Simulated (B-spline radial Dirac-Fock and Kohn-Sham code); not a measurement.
Th³⁺: non-radiative channels of the 4d5/2 vacancy

System: the Th³⁺ ion, configuration [Rn] 5f1, inside a Watson sphere of charge -3 and radius 1.6 Å (a model of the Madelung potential; inside it an electron's potential energy is raised by 27.0 eV).

The computed values come from a B-spline atomic structure program: a relativistic independent-particle model: LDA orbitals of the hole state, radiative multipoles to third order, Auger rates from the Coulomb interaction with a continuum orbital, Dirac-Fock energies. Kinetic energies are configuration averages from the vacuum level; the two-hole energies are estimated from single-hole states.

```csv
transition,kinetic energy (eV),width (meV),share (%)
N5-N6O1,24.34,81.8,1.3
N5-N7O1,33.62,762,12.2
N5-N6O2,87.76,54.8,0.9
N5-N7O2,96.79,790,12.7
N5-N6O3,135.4,101,1.6
N5-N7O3,144.7,722,11.6
N5-O1O3,186.5,21.3,0.3
N5-N6O4,232.0,45.5,0.7
N5-N6O5,239.0,677,10.9
N5-N7O4,241.0,669,10.7
N5-O2O3,247.4,23.3,0.4
N5-N7O5,248.4,1250,20.0
N5-O1O5,287.2,87.3,1.4
N5-N7P1,295.5,145,2.3
N5-N7P2,316.3,127,2.0
N5-N7P3,325.1,116,1.9
N5-O2O5,349.4,74.5,1.2
N5-O3O5,397.4,100,1.6
N5-O4O5,491.1,95.8,1.5
N5-O5O5,498.2,107,1.7
```

Coster-Kronig rates are the weakest part of this model and often come out 1.5 to 2.5 times too large. The listed channels hold 97 % of the non-radiative rate. Summed by principal shells, of 6.24 eV in all: NNO 82.8 %, NOO 9.5 %, NNP 6.8 %, NOP 0.9 %.
